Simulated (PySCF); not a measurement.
The aim was a calculation of S₂ (SMILES S=S), triplet, at a GFN2-xTB geometry with DF-MP2/cc-pVDZ (PySCF).

Input for PySCF:
```python
from pyscf import gto, scf, mp

mol = gto.Mole()
mol.atom = '''
    S    -0.00000000   -0.00000000   -0.95002097
    S     0.00000000    0.00000000    0.95002097
'''
mol.basis = 'cc-pvdz'
mol.spin = 2
mol.verbose = 3
mol.build()

mf = scf.UHF(mol)
mf = mf.density_fit(auxbasis='def2-universal-jkfit')
mf.kernel()

pt = mp.MP2(mf)
pt.kernel(10)
print('E(MP2) = %.10f' % pt.e_tot)
```

What the program printed (banner, timings and long lists left out):

```
converged SCF energy = -795.060555039029  <S^2> = 2.0318049  2S+1 = 3.0211288
E(DFUMP2) = -795.311733929961  E_corr = -0.2511788909325
E(SCS-DFUMP2) = -795.298720700603  E_corr = -0.238165661574586
E(MP2) = -795.3117339300
```

Q: Diagnose this run.

A: The core count was passed to kernel() in place of the constructor. The run ends without an error, but with the wrong result: -795.31173 Eh against -795.29875 Eh for the correct input (-8.15 kcal/mol). Signs: MP2 correlation energy -0.2512 Eh in place of -0.2382 Eh. Mend: mp.MP2(mf, frozen=10).
```diff
-pt = mp.MP2(mf)
-pt.kernel(10)
+pt = mp.MP2(mf, frozen=10)
+pt.kernel()
 print('E(MP2) = %.10f' % pt.e_tot)
```
